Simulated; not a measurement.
Reactions of `C[SiH2]B(C)C`.

Calculated with an electronic-structure code (gas phase, PBE0-D4/def2-TZVP geometries, no zero-point term in ΔE). CBS: MP2 limit from def2 TZ/QZ plus the TZ coupled-cluster correction, frozen cores. This one scheme is used for every species. Functionals use def2-TZVPP. B3LYP here is the variant with VWN-RPA as its local correlation; programs differ in this. For Ge outer-core shells are correlated without core-valence functions, which leaves a few kJ/mol of doubt a bond. Scalar relativity is left out up to krypton. One conformer a species, not always the lowest. Close contacts that the SMILES don't draw, and that count in the energies: S···B 2.35 Å in `CB(C)CS`.

| reaction | B3LYP-D4 (kJ/mol) | r2SCAN-D4 (kJ/mol) | PBE-D4 (kJ/mol) | CCSD(T)/CBS(def2) (kJ/mol) |
| --- | --- | --- | --- | --- |
| `C[SiH2]B(C)C` + `SC[SiH2]S` → `C[SiH2][SiH2]S` + `CB(C)CS` | -39 | -45 | -48 | -39 |
| `C[SiH2]B(C)C` + `C[O][GeH]([OH])[Cl]` → `C[O][GeH]([Cl])[O]C` + `CB[SiH2]C` | 99 | 108 | 107 | 105 |
| `C[SiH2]B(C)C` + `NBF` → `CNBF` + `CB(C)[SiH3]` | 68 | 73 | 68 | 72 |
| `C[SiH2]B(C)C` + `O[SiH](O)[SiH2]Cl` → `C[SiH2][SiH](O)O` + `CB(C)[SiH2]Cl` | -8 | -8 | -9 | -8 |
| `C[SiH2]B(C)C` + `O[SiH3]` → `CB(C)O[SiH3]` + `C[SiH3]` | -167 | -163 | -150 | -163 |
| `C[SiH2]B(C)C` + `C#COCC` → `C#CB(C)C` + `CCO[SiH2]C` | -248 | -245 | -223 | -258 |
| `C[SiH2]B(C)C` + `C=CCCC` → `C=CC(C)CC` + `CB(C)[SiH3]` | 33 | 35 | 34 | 31 |
| `C[SiH2]B(C)C` + `[AlH3]` → `C[B](C)[AlH2]` + `C[SiH3]` | 14 | 14 | 13 | 14 |
| `C[SiH2]B(C)C` + `FCCl` → `C[SiH2]C(F)Cl` + `CBC` | -9 | -7 | -1 | -9 |
| `C[SiH2]B(C)C` + `OCO` → `C[SiH2]OCO` + `CBC` | -114 | -110 | -92 | -113 |

Largest T1 diagnostic: 0.012, for `C#CB(C)C`.

Wall-clock times of runs on species here (4 to 18 atoms): PBE-D4/def2-TZVPP single point (28 runs), 0.4 to 17 s each on 2 to 4 threads, plus one NVIDIA H100 GPU for 4 of the runs; PBE0-D4/def2-TZVP vibrational analysis (14 runs), 6 s to 5.7 min each on 2 to 4 threads. They ran on various AMD EPYC, Arm Neoverse and Intel Xeon processors (where recorded). Some hosts and some GPUs were shared, so the times are rough. The program was a development build.
